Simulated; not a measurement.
CH3BBrFSi, SMILES `FB1C[SiH]1Br`. Charge 0, multiplicity 1.

Z-matrix (Å, degrees):
```
C
B 1 1.517
Si 1 1.951 2 66.3
H 1 1.097 2 114.9 3 -81.9
H 1 1.088 2 126.0 3 131.5
F 2 1.310 1 135.4 3 -149.8
Br 3 2.215 1 121.8 2 104.5
H 3 1.479 1 110.2 2 -126.1
```

Q: What are the harmonic wavenumbers in cm⁻¹ at PBE0-D4/def2-TZVP (finite differences of forces, unscaled)? (An estimate is asked.)

A: The calculation gave: 81, 149, 253, 338, 390, 468, 532, 627, 678, 720, 805, 883, 1019, 1343, 1490, 2249, 3068, 3165.

Q: Is this a minimum?

A: Yes, all 18 modes are real.

Q: Give the ideal-gas thermochemistry at 298.15 K and 1 bar (rigid rotor, harmonic oscillator; point group C1, symmetry number 1).

A: Zero-point energy 109.2 kJ/mol; H(298) − E = 128.6 kJ/mol; entropy 345.8 J/(mol·K), of which translation 171.6, rotation 118.5, vibration 55.7; G(298) − E = 25.5 kJ/mol. Modes under 100 cm⁻¹ are hindered rotations or soft bends, so the harmonic entropy is rough.

Q: Rotational constants (cm⁻¹)?

A: 0.1838, 0.03775, 0.03391.

Wall-clock times of runs on this molecule (8 atoms): PBE0-D4/def2-TZVP relaxation, 37 s; PBE0-D4/def2-TZVP vibrational analysis, 2.6 min. They ran on 4 threads of Arm Neoverse V1 (where recorded). Some hosts were shared, and the program was a development build.
